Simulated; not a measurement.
Start from `C[SiH](F)BS` and change one atom or group to get `C[SiH](F)[SiH2]F`.

PBE0-D4/def2-TZVP geometries, multiplicity 1. Each molecule was computed in one conformer, which needn't be the lowest.

```csv
property,`C[SiH](F)BS`
LUMO energy (ωB97M-V/def2-TZVPP) / eV,0.02
size of the dipole moment (B3LYP/def2-TZVPP) / D,2.18
size of the dipole moment (ωB97M-V/def2-TZVPP) / D,2.16
HOMO energy (B3LYP/def2-TZVPP) / eV,-7.83
size of the dipole moment (PBE/def2-TZVPP) / D,2.23
"ideal-gas entropy at 298 K and 1 bar (rigid rotor, harmonic PBE0-D4/def2-TZVP) / J/(mol·K)",372
```

Problem. What does the change do to each property? (An estimate is asked.)

Solution. Computed: 
```json
{"property": "LUMO energy (ωB97M-V/def2-TZVPP) / eV", "`C[SiH](F)[SiH2]F`": "0.80", "shift": "0.78"}
{"property": "size of the dipole moment (B3LYP/def2-TZVPP) / D", "`C[SiH](F)[SiH2]F`": "0.96", "shift": "-1.22"}
{"property": "size of the dipole moment (ωB97M-V/def2-TZVPP) / D", "`C[SiH](F)[SiH2]F`": "0.97", "shift": "-1.19"}
{"property": "HOMO energy (B3LYP/def2-TZVPP) / eV", "`C[SiH](F)[SiH2]F`": "-7.93", "shift": "-0.10"}
{"property": "size of the dipole moment (PBE/def2-TZVPP) / D", "`C[SiH](F)[SiH2]F`": "1.02", "shift": "-1.21"}
{"property": "ideal-gas entropy at 298 K and 1 bar (rigid rotor, harmonic PBE0-D4/def2-TZVP) / J/(mol·K)", "`C[SiH](F)[SiH2]F`": "373", "shift": "1"}
```

With PBE0 the HOMO falls by 0.09 eV and the LUMO rises by 0.98 eV, so the gap widens by about 1.07 eV. PBE moves the HOMO by -0.11 eV and ωB97M-V by -0.02 eV. Dipoles are sizes alone; their direction can turn. Modes under 60 cm⁻¹, often nearly free rotors, make the harmonic entropy too high.

B3LYP here is the variant with VWN-RPA as its local correlation; programs differ in this.

Positive LUMOs are unbound, so they and the gaps depend on the basis.

Wall-clock times of runs on species here (11 atoms): PBE0-D4/def2-TZVPP single point (2 runs), 2 to 2.9 s each; wB97M-V/def2-TZVPP single point (2 runs), 6 to 12 s each; B97M-V/def2-TZVPP single point (2 runs), 9 to 9.5 s each; PBE0-D4/def2-TZVP relaxation (2 runs), 21 s each; PBE0-D4/def2-TZVP vibrational analysis (2 runs), 2.2 min each. They ran on 4 threads of Arm Neoverse V1 or Intel Xeon 6975P-C (where recorded). Some hosts were shared, and the program was a development build.
